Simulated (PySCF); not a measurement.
C4H9 (SMILES [CH2-]C(C)C), charge -1, singlet, geometry from GFN2-xTB (in this run its highest filled SCF level lies above zero, so its values depend strongly on the basis, on diffuse functions most of all); M062X/def2-SV(P) run with PySCF.

A correct input:

Here is a job for PySCF.
```python
from pyscf import gto, scf, dft

mol = gto.Mole()
mol.atom = '''
    C     0.00360706    0.07275878    0.35852744
    H     0.01413019   -0.02455558    1.49184561
    C     0.00197210    1.48905250   -0.21294948
    H    -0.87836911    2.02265113    0.26479170
    H     0.89409793    2.01789160    0.24792523
    C     1.24251803   -0.68650164   -0.13018073
    H     1.27251834   -0.67330054   -1.21910898
    H     2.14853428   -0.20354655    0.23586489
    H     1.24765967   -1.73021109    0.20964392
    C    -1.24843893   -0.67981278   -0.10647724
    H    -1.29908454   -0.66639513   -1.19463808
    H    -1.25271749   -1.72349693    0.23343705
    H    -2.14471882   -0.19201806    0.27671870
'''
mol.basis = 'def2-sv(p)'
mol.charge = -1
mol.verbose = 4
mol.build()

mf = dft.RKS(mol)
mf.xc = 'm062x'
mf.kernel()
```

It converges to -157.52784 Eh.

Edit:
```diff
 mf = dft.RKS(mol)
-mf.xc = 'm062x'
+mf.xc = 'm0622x'
 mf.kernel()
```

### Question
What happens when this is run?

### Answer
The functional is misspelt as m0622x. The program stops before any SCF cycle: `KeyError: "LibXCFunctional: name 'M0622X' not found."`.

Edit:
```diff
-    H    -0.87836911    2.02265113    0.26479170
+H    -0,87836911    2.02265113    0.26479170
```

### Question
What happens when this is run?

### Answer
A coordinate of atom 4 has a decimal comma. The run doesn't converge: `SCF not converged.`.

Edit:
```diff
 mol.charge = -1
+mol.spin = 1
 mol.build()
```

### Question
What happens when this is run?

### Answer
spin was given the multiplicity 2S+1, but PySCF reads 2S. The program stops before any SCF cycle: `RuntimeError: Electron number 34 and spin 1 are not consistent`.

Edit:
```diff
 mf = dft.RKS(mol)
-mf.xc = 'm062x'
+mf0 = mf
+mf = mf0.density_fit(auxbasis='def2-universal-jkfit')
+mf0.xc = 'm062x'
 mf.kernel()
```

### Question
Predict the outcome of the edited job.

### Answer
xc was set on the first object after density_fit() had made a second one. The run ends without an error, but with the wrong result: -156.10902 Eh against -157.52784 Eh for the correct input (890.3 kcal/mol). Signs: functional in use LDA,VWN in place of m062x.
